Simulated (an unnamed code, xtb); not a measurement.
# C3H8Ge2O: which of two isomers lies lower

We compare a, `C=[C]1[GeH2][O][Ge@@H]1[CH3]`, a singlet, with b, `C=[C]1[CH2][GeH2][O][GeH2]1`, a singlet. Both are isolated molecules in the gas phase, relaxed with B3LYP-D3(BJ)/def2-SVP; the shapes shown needn't be the lowest conformers.

a (Å):

```xyz
14

C    -2.3642   -0.1554   -2.0035
C    -1.5146   -0.0509   -0.9798
C    -1.5098    2.8149    0.7718
Ge   -0.7693   -1.2833    0.3738
Ge   -0.4873    1.4136   -0.1295
O     0.1033    0.1578    1.0552
H    -2.8376   -1.1059   -2.2819
H    -2.6364    0.7051   -2.6287
H     0.2204   -2.3614   -0.1224
H    -1.7539   -1.8829    1.4037
H     0.6920    1.9937   -0.9471
H    -1.9288    3.5168    0.0344
H    -2.3306    2.3625    1.3463
H    -0.8556    3.3733    1.4582
```

b (Å):

```yaml
atoms:
  - { symbol: C, position_ang: [-2.7028, -0.0963, 0.8797] }
  - { symbol: C, position_ang: [-1.5455, 0.3978, 0.4213] }
  - { symbol: C, position_ang: [-1.3734, 1.0803, -0.9153] }
  - { symbol: Ge, position_ang: [-0.2158, 2.6709, -0.5942] }
  - { symbol: Ge, position_ang: [0.0888, 0.5361, 1.5134] }
  - { symbol: O, position_ang: [0.7448, 2.0565, 0.8016] }
  - { symbol: H, position_ang: [-3.6175, -0.0804, 0.2736] }
  - { symbol: H, position_ang: [-2.7916, -0.5367, 1.8781] }
  - { symbol: H, position_ang: [-2.3355, 1.3308, -1.3895] }
  - { symbol: H, position_ang: [-0.8079, 0.4362, -1.6124] }
  - { symbol: H, position_ang: [0.7461, 2.9923, -1.7564] }
  - { symbol: H, position_ang: [-1.0065, 3.9261, -0.1627] }
  - { symbol: H, position_ang: [-0.1966, 0.7246, 3.0170] }
  - { symbol: H, position_ang: [1.1190, -0.5928, 1.2867] }
```

Energies in hartree; the thermal terms are from GFN2-xTB frequencies at re-optimised GFN2-xTB minima (ideal gas, soft modes damped towards free rotors, one conformer each, 298.15 K, 1 atm) and include the zero-point energy:

```
                               a            b
E, CCSD(T)/def2-SVP  −4344.302266  −4344.316835
    E, MP2/def2-SVP  −4344.228956  −4344.243531
  E, MP2/def2-TZVPP  −4345.182222  −4345.191476
  zero-point energy      0.089848      0.089542
       H(298 K) − E      0.100563      0.099177
       G(298 K) − E      0.054423      0.055425
```

Task: Correct the CCSD(T) difference for the basis set by the MP2 change, then work out ΔE, ΔE₀, ΔH and ΔG for a → b in kcal/mol (1 Eh = 627.51 kcal/mol) and the equilibrium ratio [b]/[a].

Result: 1. Differences b − a: CCSD(T) −0.014569, MP2 in the small set −0.014575, MP2 in the large set −0.009254 Eh.
2. ΔE = −0.014569 + (−0.009254 − (−0.014575)) = −0.009248 Eh = −5.80 kcal/mol.
3. ΔE₀ = ΔE + ΔZPE = −0.009248 + (−0.000306) Eh = −6.00 kcal/mol.
4. ΔH = ΔE + (−0.001386) Eh = −6.67 kcal/mol.
5. ΔG = ΔE + (+0.001002) Eh = −5.17 kcal/mol, so ΔS = (ΔH − ΔG)/T = −21.0 J/(mol K).
6. kT = 0.9442 mEh, so K = [b]/[a] = exp(−ΔG/kT) = exp(+8.73) ≈ 6.2 × 10^3.

Structure b is favoured at this temperature. An error of 1 kcal/mol in ΔG would change K by a factor of 5.4. The basis-set step is large, which makes the value less sure. Mirror images and further conformers aren't counted.

As drawn, b has 1 C–C, 1 Ge–H in place of 1 C–Ge, 1 C–H. Structure a has a 4-membered ring, b a 5-membered ring.

Other levels gave ΔE = −20.6 (GFN2-xTB); −16.1 (HF/STO-3G, GFN2-xTB geometries); −6.1 (r2SCAN-D4/def2-SVP, GFN2-xTB geometries); −8.7 (B3LYP-D3(BJ)/def2-SVP); −9.1 (HF/def2-SVP); −9.1 (MP2/def2-SVP); −9.1 (CCSD(T)/def2-SVP) kcal/mol. The correlated steps freeze 22 core orbitals; the filled d shell of Ge is correlated, in a basis made for valence electrons. Programs: unnamed code, xtb 6.7.1.

Wall-clock times with 14 atoms in the input: unnamed code (10 runs), 0.22 to 55 s each. They ran on 4 threads of Intel Xeon 6975P-C (Granite Rapids). The times give a sense of scale. The hosts were shared, and the unnamed code was a development build.
